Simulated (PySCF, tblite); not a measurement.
Isomers of C8H9O (doublet state), one GFN2-xTB conformer each. Single-point energies are computed at B3LYP/pcH-1 (PySCF, gas phase, no added dispersion term), electronic only. GFN2-xTB treats the open shell by occupation alone, and not every SCF solution was tested for stability.

```json
{"SMILES": "C1=CC[C]2OCCC2=C1", "GFN2-xTB relative energy (kcal/mol)": "0.0"}
{"SMILES": "[CH2]c1ccccc1CO", "GFN2-xTB relative energy (kcal/mol)": "16.7"}
{"SMILES": "[CH2]c1ccc(OC)cc1", "GFN2-xTB relative energy (kcal/mol)": "10.6"}
{"SMILES": "O=C1C=C[C](C2CC2)C1", "GFN2-xTB relative energy (kcal/mol)": "16.3"}
{"SMILES": "[CH2]C(=C)C1=COC=CC1", "GFN2-xTB relative energy (kcal/mol)": "42.9"}
{"SMILES": "C=C1/C(=C/C)[CH][C@@H]1C=O", "GFN2-xTB relative energy (kcal/mol)": "59.3"}
{"SMILES": "[CH]1C=C2OCCC2=CC1", "GFN2-xTB relative energy (kcal/mol)": "0.9"}
{"SMILES": "[CH2]c1cccc(OC)c1", "GFN2-xTB relative energy (kcal/mol)": "11.6"}
{"SMILES": "C=C1C=CC=C1[C](C)O", "GFN2-xTB relative energy (kcal/mol)": "21.5"}
{"SMILES": "CC(=O)C1=CCC=C[CH]1", "GFN2-xTB relative energy (kcal/mol)": "18.0"}
```

Conformers: `[CH2:1][c:2]1[cH:3][cH:4][cH:5][cH:6][c:7]1[CH2:8][OH:9]` (doublet state) with H–C1–C2–C3 -179° and 0°, C6–C7–C8–O9 120°, C7–C8–O9–H -55°; `[CH2:1][c:2]1[cH:3][cH:4][c:5]([O:6][CH3:7])[cH:8][cH:9]1` (doublet state) with H–C1–C2–C3 0° and 180°, C4–C5–O6–C7 180°; `[O:1]=[C:2]1[CH:3]=[CH:4][C:5]([CH:6]2[CH2:7][CH2:8]2)[CH2:9]1` (doublet state) with C4–C5–C6–C7 146°; `[CH2:1][C:2](=[CH2:3])[C:4]1=[CH:5][O:6][CH:7]=[CH:8][CH2:9]1` (doublet state) with H–C1–C2–C3 2° and -177°, C1–C2–C4–C5 35°, C4–C5–O6–C7 7°, C5–O6–C7–C8 -7°, C7–C8–C9–C4 11°, C2–C4–C9–C8 169°; `[CH2:1]=[C:2]1/[C:3](=[CH:4]/[CH3:5])[CH:6][C@@H:7]1[CH:8]=[O:9]` (doublet state) with C6–C7–C8–O9 120°; `[CH2:1][c:2]1[cH:3][cH:4][cH:5][c:6]([O:7][CH3:8])[cH:9]1` (doublet state) with H–C1–C2–C3 0° and 180°, C5–C6–O7–C8 180°; `[CH2:1]=[C:2]1[CH:3]=[CH:4][CH:5]=[C:6]1[C:7]([CH3:8])[OH:9]` (doublet state) with C5–C6–C7–C8 180°, C6–C7–O9–H 0°; `[CH3:1][C:2](=[O:3])[C:4]1=[CH:5][CH2:6][CH:7]=[CH:8][CH:9]1` (doublet state) with C1–C2–C4–C5 180°.

Task: What does B3LYP/pcH-1 give for the same structures?

Result: 
```
                    SMILES  B3LYP/pcH-1 E (Eh)  B3LYP/pcH-1 (kcal/mol)  GFN2-xTB (kcal/mol)  point group
           [CH2]c1ccccc1CO          -385.47010                     0.0                 16.7           C1
       CC(=O)C1=CCC=C[CH]1          -385.46832                     1.1                 18.0           Cs
         [CH2]c1ccc(OC)cc1          -385.46545                     2.9                 10.6           Cs
         [CH2]c1cccc(OC)c1          -385.46506                     3.2                 11.6           Cs
         C1=CC[C]2OCCC2=C1          -385.45734                     8.0                  0.0           Cs
        [CH]1C=C2OCCC2=CC1          -385.45311                    10.7                  0.9            –
        C=C1C=CC=C1[C](C)O          -385.45013                    12.5                 21.5           Cs
       O=C1C=C[C](C2CC2)C1          -385.44584                    15.2                 16.3           Cs
      [CH2]C(=C)C1=COC=CC1          -385.41231                    36.3                 42.9           C1
C=C1/C(=C/C)[CH][C@@H]1C=O          -385.39989                    44.1                 59.3           C1
```

GFN2-xTB puts C1=CC[C]2OCCC2=C1 lowest instead; measured from each level's own lowest isomer, the values differ by up to 16.9 kcal/mol (CC(=O)C1=CCC=C[CH]1: 18.0 against 1.1). As drawn, the lowest has an O–H bond, which the highest lacks; the highest has a four-membered ring, which the lowest lacks. Neighbours under 5.0 kcal/mol apart ([CH2]c1ccccc1CO and CC(=O)C1=CCC=C[CH]1; CC(=O)C1=CCC=C[CH]1 and [CH2]c1ccc(OC)cc1; [CH2]c1ccc(OC)cc1 and [CH2]c1cccc(OC)c1; [CH2]c1cccc(OC)c1 and C1=CC[C]2OCCC2=C1; others) can change places with a better method, another conformer or zero-point energy.

Task: What happens when harmonic zero-point energies from GFN2-xTB frequencies are added?

Result: 
```json
{"SMILES": "[CH2]c1ccccc1CO", "ZPE (kcal/mol)": "89.9", "electronic (kcal/mol)": "0.0", "with ZPE (kcal/mol)": "0.0"}
{"SMILES": "CC(=O)C1=CCC=C[CH]1", "ZPE (kcal/mol)": "89.4", "electronic (kcal/mol)": "1.1", "with ZPE (kcal/mol)": "0.7"}
{"SMILES": "[CH2]c1ccc(OC)cc1", "ZPE (kcal/mol)": "89.8", "electronic (kcal/mol)": "2.9", "with ZPE (kcal/mol)": "2.8"}
{"SMILES": "[CH2]c1cccc(OC)c1", "ZPE (kcal/mol)": "89.7", "electronic (kcal/mol)": "3.2", "with ZPE (kcal/mol)": "3.0"}
{"SMILES": "C1=CC[C]2OCCC2=C1", "ZPE (kcal/mol)": "91.3", "electronic (kcal/mol)": "8.0", "with ZPE (kcal/mol)": "9.4"}
{"SMILES": "[CH]1C=C2OCCC2=CC1", "ZPE (kcal/mol)": "91.2", "electronic (kcal/mol)": "10.7", "with ZPE (kcal/mol)": "11.9"}
{"SMILES": "C=C1C=CC=C1[C](C)O", "ZPE (kcal/mol)": "89.2", "electronic (kcal/mol)": "12.5", "with ZPE (kcal/mol)": "11.9"}
{"SMILES": "O=C1C=C[C](C2CC2)C1", "ZPE (kcal/mol)": "90.5", "electronic (kcal/mol)": "15.2", "with ZPE (kcal/mol)": "15.8"}
{"SMILES": "[CH2]C(=C)C1=COC=CC1", "ZPE (kcal/mol)": "89.0", "electronic (kcal/mol)": "36.3", "with ZPE (kcal/mol)": "35.4"}
{"SMILES": "C=C1/C(=C/C)[CH][C@@H]1C=O", "ZPE (kcal/mol)": "87.6", "electronic (kcal/mol)": "44.1", "with ZPE (kcal/mol)": "41.8"}
```

The zero-point energies span 3.7 kcal/mol. The lowest isomer stays, but the order above it changes.

Task: As an exercise, what shares would exp(−E/RT) give at 1000 K from these electronic energies alone (no entropy, no degeneracies)?

Result: RT = 1.987 kcal/mol: [CH2]c1ccccc1CO 49.2 %, CC(=O)C1=CCC=C[CH]1 28.1 %, [CH2]c1ccc(OC)cc1 11.4 %, [CH2]c1cccc(OC)c1 10.1 %, C1=CC[C]2OCCC2=C1 0.9 %, [CH]1C=C2OCCC2=CC1 0.2 %, C=C1C=CC=C1[C](C)O 0.1 %, O=C1C=C[C](C2CC2)C1 under 0.1 %, [CH2]C(=C)C1=COC=CC1 under 0.1 %, C=C1/C(=C/C)[CH][C@@H]1C=O under 0.1 %.

Wall times with 18 atoms in the input: PySCF (10 runs), 74 s to 3.7 min each. They ran on one thread of various Arm Neoverse and Intel Xeon processors. The times give a sense of scale. The hosts were shared with other jobs, which can slow a run.
